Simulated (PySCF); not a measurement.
## [Pb(NC)2]2+ at several levels of theory

Computed with PySCF 2.14.0 (density fitting, no spin-orbit coupling) at the geometry relaxed with r2SCAN:

```xyz
5
[Pb(NC)2]2+ (singlet)
Pb    0.0000    0.0000    0.0000
N     0.0000    0.0000    2.3932
C     0.0000    0.0000    3.5761
N     0.0000    0.0000   -2.3932
C     0.0000    0.0000   -3.5761
```

| level | basis | state | HOMO (eV) | gap (eV) | charge on Pb1 (e) | dipole about the centre of mass (D) | largest force component (eV/Å) |
| --- | --- | --- | --- | --- | --- | --- | --- |
| r2SCAN | Pb def2-SVP with ECP60, N def2-SVP, C def2-SVP | singlet | -18.82 | 0.54 | 1.63 | 0.00 | 0.01 |
| revPBE | the same | singlet | -18.49 | 0.49 | 1.57 | 0.01 | 1.07 |
| PBE | the same | singlet | -18.55 | 0.48 | 1.55 | 0.00 | 0.76 |
| BP86 | the same | singlet | -18.68 | 0.48 | 1.55 | 0.01 | 0.87 |
| r2SCAN | Pb def2-TZVP with ECP60, N def2-TZVP, C def2-TZVP | singlet | -18.85 | 0.60 | 1.69 | 0.00 | 0.75 |
| r2SCAN | Pb x2c-SVPall, N x2c-SVPall, C x2c-SVPall | singlet | -18.83 | 0.54 | 1.64 | 0.00 | 0.16 |

Charges are Mulliken's, which hang on the basis. The relaxation used the grid (50, 194), these runs (75, 302) or, all-electron (x2c bases, spin-free X2C Hamiltonian), (99, 590).

Problem. What does TPSSh with Pb def2-SVP with ECP60, N def2-SVP, C def2-SVP give here?

Solution. state singlet, HOMO (eV) -18.87, gap (eV) 0.80, charge on Pb1 (e) 1.61, dipole about the centre of mass (D) 0.00, largest force component (eV/Å) 0.18. Time: 3.6 s on 2 threads of Arm Neoverse V1, on a shared host, from an already converged density.

In the first row's basis the gap widens with exact exchange: 0.5 eV for PBE, BP86, revPBE, r2SCAN (none); 0.8 eV for TPSSh (a fixed share).

The relaxed state isn't the lowest spin state tried at its geometry. No frequency check is given that shows the relaxed geometry to be a minimum. The gap of the closed shell is small, and it wasn't tested for a lower spin-broken solution at this geometry.

Small gap, closed shell not tested for a spin-broken solution: TPSSh, revPBE, PBE, BP86, r2SCAN (small-core/TZVP), r2SCAN (x2c-SVP).
